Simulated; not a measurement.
Reaction (ligand exchange at a Zn–C bond): `Cl[CH2][ZnH]` + `[SH][GaH2]` → `[ZnH][S][GaH2]` + `CCl`

Isolated molecules relaxed with PBE0-D4/def2-TZVP; ΔE leaves out vibrations. CBS: MP2 limit from def2 TZ/QZ plus the TZ coupled-cluster correction, frozen cores. This one scheme is used for every species. DFT in def2-TZVPP. HSE06 is defined as in plane-wave codes. For Ga outer-core shells are correlated without core-valence functions, which leaves a few kJ/mol of doubt a bond. Scalar relativity is left out up to krypton.

| level | ΔE (kJ/mol) | difference from CCSD(T)/CBS |
| --- | --- | --- |
| revPBE-D4 | -120.6 | 10.7 |
| BLYP-D4 | -118.8 | 12.5 |
| r2SCAN-D4 | -129.2 | 2.1 |
| HSE06-D4 | -129.7 | 1.6 |
| r2SCANh | -130.9 | 0.4 |
| r2SCAN0 | -133.5 | -2.2 |
| CCSD(T)/def2-SVP | -128.8 | 2.5 |
| MP2/def2-TZVPP | -128.8 | 2.5 |
| CCSD/def2-TZVPP | -126.6 | 4.7 |
| CCSD/CBS(def2) | -131.9 | -0.6 |
| CCSD(T)/CBS | -131.3 | 0 |

Largest T1 diagnostic among the species: 0.015.

From BLYP to BHLYP (50 % exact exchange), in def2-TZVPP and without D4, ΔE moves by −14.2 kJ/mol. Leaving LDA and LC-ωPBE aside and taking each functional with its dispersion term where it has one, the values, not all of them listed here, spread over 15.7 kJ/mol, from BHLYP-D4 to BLYP-D4.

Wall times of runs on species here (5 to 6 atoms): CCSD(T)/def2-SVP single point (2 runs), 0.45 to 0.85 s each on 2 threads; PBE0-D4/def2-TZVP vibrational analysis (4 runs), 16 to 59 s each on 2 to 4 threads. They ran on Arm Neoverse V2 or Intel Xeon 6975P-C (where recorded). Some hosts were shared, so the times are rough. The program was a development build.
